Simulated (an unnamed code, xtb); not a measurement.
GFN2-xTB against PBE0-D3(BJ) for SnF3Cl, multiplicity 1. Each level is taken at its own relaxed geometries (xtb for GFN2-xTB; the unnamed code for the rest; where no basis is named, def2-TZVP with def2 ECPs; DFT functionals carry a dispersion term only where D3 is named).

The structure compared is the lowest at PBE0-D3(BJ) among those that both levels reach and that pass the checks made (modes over 15 cm⁻¹, clear bonding, no singlet with degenerate open orbitals and, where defined, T1 under 0.022 for singlets or 0.03 for open shells and <S²> within 0.1 of the pure value). Its geometry at PBE0-D3(BJ):

```xyz
5

Sn     0.0088     0.0153    -0.0309
Cl    -0.5542    -0.9599     1.9306
F     -0.5764    -0.9984    -1.5044
F      1.8726     0.2141    -0.1977
F     -0.7509     1.7288    -0.1977
```
Charge 0, spin multiplicity 1.

```json
[
 {"quantity": "mean Cl–Sn bond (Å)", "GFN2-xTB": "2.253", "PBE0-D3(BJ)": "2.262", "GFN2-xTB − PBE0-D3(BJ)": "-0.008"},
 {"quantity": "mean F–Sn bond (Å)", "GFN2-xTB": "1.948", "PBE0-D3(BJ)": "1.882", "GFN2-xTB − PBE0-D3(BJ)": "+0.066"},
 {"quantity": "highest mode (cm⁻¹)", "GFN2-xTB": "425", "PBE0-D3(BJ)": "677", "GFN2-xTB − PBE0-D3(BJ)": "-252"},
 {"quantity": "harmonic zero-point energy (kcal/mol)", "GFN2-xTB": "2.79", "PBE0-D3(BJ)": "4.58", "GFN2-xTB − PBE0-D3(BJ)": "-1.80"}
]
```

The ab initio and DFT runs are restricted. Only some starts were tried; other isomers or loose complexes may lie lower. Modes are matched by rank, not by symmetry. 

PBE0-D3(BJ) is itself an approximate functional, so these are differences between two approximations. Differences are taken before rounding.
Bonds are judged by distance (1.2 times the sum of covalent radii, 1.32 for bridging hydrogen, 1.5 where pieces are held stiffly; atoms across a flat four-ring of two O, N, S or halogen bridges, and doubly bridged s-block atoms, are not joined).
